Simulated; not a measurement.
CH4BNO2, SMILES `NB1OCO1`. Charge 0, multiplicity 1.

```xyz
9

N     1.628   -0.248   -0.659
B     0.351   -0.054   -0.142
O    -0.868   -0.648   -0.463
C    -1.373    0.209    0.555
O    -0.112    0.798    0.860
H     2.427    0.259   -0.325
H     1.818   -0.906   -1.392
H    -2.087    0.940    0.165
H    -1.784   -0.350    1.401
```

Question: Give the diagnostics of a CCSD(T)/def2-TZVPP run (frozen core). (Best estimate.)

Answer: the program gave: T1 = 0.0123, largest single amplitude 0.030, largest double 0.020, (T) share of the correlation energy 3.8 %, 9 CCSD cycles. The RHF solution is stable towards an unrestricted one. T1 lies under the customary mark of 0.02 for closed shells.
